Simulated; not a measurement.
The protactinium ion Pa4+, configuration [Rn] 5f1 (the NIST ground configuration). Calculated with a radial shooting solver on a logarithmic mesh with Libxc functionals: Dirac Kohn-Sham, LDA (Slater exchange, Perdew-Wang correlation), spin-unpolarised, spherical densities, point nucleus; open shells are shared between the two j in proportion to 2j + 1.

Normalised radial functions P(r) = r R(r) (large component), r in bohr:

r           6p1/2    5f7/2
0.001539   0.0156   0.0000
0.002069   0.0208   0.0000
0.002782   0.0281   0.0000
0.00374    0.0382   0.0000
0.004988   0.0518   0.0000
0.006707   0.0706   0.0000
0.009017   0.0950   0.0001
0.01203    0.1235   0.0002
0.01617    0.1538   0.0006
0.02174    0.1755   0.0016
0.029      0.1719   0.0043
0.03898    0.1209   0.0112
0.05241    0.0083   0.0277
0.07047   -0.1421   0.0631
0.09398   -0.2424   0.1275
0.1264    -0.1801   0.2310
0.1699     0.0770   0.3544
0.2266     0.3220   0.4333
0.3046     0.2511   0.3782
0.4096    -0.1794   0.1244
0.5463    -0.5073  -0.2694
0.7345    -0.2748  -0.6677
0.9875     0.4022  -0.8832
1.328      0.8970  -0.8515
1.771      0.8556  -0.6479
2.381      0.4795  -0.3806
3.201      0.1552  -0.1617
4.269      0.0273  -0.0459
5.739      0.0020  -0.0069

6p1/2: eigenvalue -63.678 eV, 4 radial nodes at r = 0.0533, 0.158, 0.367, 0.836 bohr, <r> = 1.63 bohr, 90 % of the charge inside 2.32 bohr. 5f7/2: eigenvalue -37.625 eV, 1 radial node at r = 0.452 bohr, <r> = 1.40 bohr, 90 % of the charge inside 2.20 bohr.

Cost: the calculation behind this took 0.23 s (wall time) on one thread (processor not recorded).
